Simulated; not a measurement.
Q: These are the eigenvalues of the occupied orbitals of an atom or ion with whole-number occupations (hartree). Method: Dirac Kohn-Sham, PBEsol, spin-unpolarised, spherical densities, finite nucleus; Fermi nuclear charge, rms radius of each element as measured or else 0.836 A^(1/3) + 0.57 fm; computed with a radial shooting solver on a logarithmic mesh with Libxc functionals.

1s1/2: -5918.452
2s1/2: -1166.782
2p1/2: -1133.059
2p3/2: -854.9567
3s1/2: -307.1520
3p1/2: -291.0693
3p3/2: -224.8336
3d3/2: -199.5784
3d5/2: -187.3830
4s1/2: -84.79173
4p1/2: -77.12738
4p3/2: -58.75529
4d3/2: -46.72597
4d5/2: -43.56978
4f5/2: -27.72144
4f7/2: -26.82000
5s1/2: -20.95661
5p1/2: -17.67372
5p3/2: -12.69721
5d3/2: -7.90355
5d5/2: -7.17875
6s1/2: -3.90901
6p1/2: -2.86068
6p3/2: -2.00889
5f5/2: -1.76732
5f7/2: -1.64417
6d3/2: -0.88091
7s1/2: -0.87909
6f5/2: -0.23687

Which element is it, and in what charge state? The configuration may be excited. Open shells, if any, fill j = l - 1/2 first.

A: Z = 105, dubnium, charge +2: Db2+ in [Rn] 5f14 6d1 7s1 6f1. The list shows which subshells hold electrons but not how many an open one holds; the 1s level, -5918.5 hartree, gives Z - s = 108.8 by -(Z - s)^2/2, which with screening and relativity narrows Z to a few neighbours, and the depths of the outer levels then fix element, charge and occupations together.

Time and hardware: the run behind this took 0.18 s (wall time) on one thread (processor not recorded).
